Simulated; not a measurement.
C₁₀, relaxed as a singlet with RKS PBE-D4/def2-SVP, starting from the GFN2-xTB geometry. Force threshold 0.02 eV/Å.

The restricted singlet is unstable towards broken spin symmetry in Hartree–Fock (as tested in another run); at PBE-D4/def2-SVP this wasn't settled. Another isomer (singlet) lies 1.97 eV lower at PBE0-D4/def2-TZVP; other spin states weren't run for this one.

Start:

```xyz
10

C     0.9949   -0.2122   -1.5483
C    -0.6059   -0.1166   -1.3071
C    -1.4104    0.0293   -0.3077
C     1.1204    0.1368    1.7214
C     1.8207   -0.1425   -0.5478
C    -0.1437    0.2127    1.8941
C    -2.4553    0.1768    0.5929
C     0.0501   -0.2789   -2.5193
C     1.9299   -0.0079    0.7185
C    -1.3006    0.2027    1.3034
```

```csv
step,energy (eV),largest force component (eV/Å),SCF passes
1,-10336.5212,1.871,27
2,-10336.6262,0.496,26
3,-10336.6411,0.200,27
4,-10336.6415,0.199,25
5,-10336.6516,0.122,23
6 (rejected),-10336.6478,0.328,26
7,-10336.6538,0.068,27
8,-10336.6566,0.098,26
9,-10336.6716,0.195,25
10,-10336.6801,0.247,27
11,-10336.7184,2.866,30
12,-10336.7762,0.967,25
13,-10337.0456,0.786,30
14,-10337.1480,0.354,31
15 (rejected),-10337.1327,1.561,31
16,-10337.1881,0.210,24
17,-10337.2226,0.229,32
18,-10337.2783,0.366,30
19,-10337.2785,0.677,30
20,-10337.3612,0.101,32
21,-10337.3622,0.114,25
22,-10337.3638,0.051,25
23,-10337.3639,0.005,26
```

Force components are those of the run's own axes.

End:

Cartesian coordinates in Å:
```
C 0.918 -0.228 -1.726
C -0.725 -0.166 -1.822
C -1.441 -0.015 -0.727
C 0.725 0.166 1.822
C 1.510 -0.126 -0.555
C -0.155 0.319 2.861
C -1.510 0.126 0.555
C 0.155 -0.319 -2.861
C 1.441 0.016 0.727
C -0.918 0.227 1.726
```

Bonds lost: C3–C10 (atoms count from 1). Bonds formed: C4–C10 (atoms count from 1).

No frequencies were taken in this run, so the end may be a saddle point.

Run time 27 s (4 threads of Arm Neoverse V2 on a shared host).
